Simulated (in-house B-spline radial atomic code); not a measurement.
**Ionising Db V (Db4+) with different functionals**

Computed with a radial B-spline atomic code at the basis-set limit: scalar-relativistic (spin-free X2C) Hamiltonian, Fermi nucleus of rms radius 5.95995 fm, spin-polarised at highest spin, spherical fractional occupations for the functionals, and exact exchange of hybrids averaged over the configuration. The ionisation energy is the difference of two self-consistent energies, [Rn] 5f14 6d1 → [Rn] 5f14, without Breit or QED terms; ε is the level of the shell that loses the electron (its least bound occupied spin orbital). There is no spin-orbit coupling in this Hamiltonian.

```tsv
method	rung	ΔSCF (eV)	-ε(6d) (eV)
PBE0	global hybrid	43.82	39.76
B3LYP	global hybrid	?	?
TPSSh	global hybrid	43.62	38.71
BHandHLYP	global hybrid	43.87	41.16
r2SCAN0	global hybrid	?	?
B97-1	global hybrid	43.64	39.29
HSE06	range-separated hybrid	43.81	39.34
wB97X	range-separated hybrid	43.31	41.89
CAM-B3LYP	range-separated hybrid	44.06	41.38
LC-wPBE	range-separated hybrid	43.80	42.64
```

Q: What does r2SCAN0 give?

A: ΔSCF 43.53 eV, and -ε(6d) = 39.62 eV.

Q: What does B3LYP give?

A: ΔSCF 44.04 eV, and -ε(6d) = 39.62 eV.

Q: Among the functionals, which spreads more, the ΔSCF values or the orbital energies?

A: The orbital energies: ΔSCF values span about 0.76 eV and the orbital energies 3.93 eV; here energy differences depend much less on the functional than eigenvalues do.

Q: How do they compare with the NIST value?

A: NIST lists 43 eV ± 1.9 (tabulated theory, ground level to ground level). Errors run from +0.31 to +1.06 eV; all lie within about twice that uncertainty, so the table can't rank the methods.

Timing: 10 timed runs behind this took 1.3 to 9.4 s of wall time each (median 1.7 s), on one thread (processor not recorded).
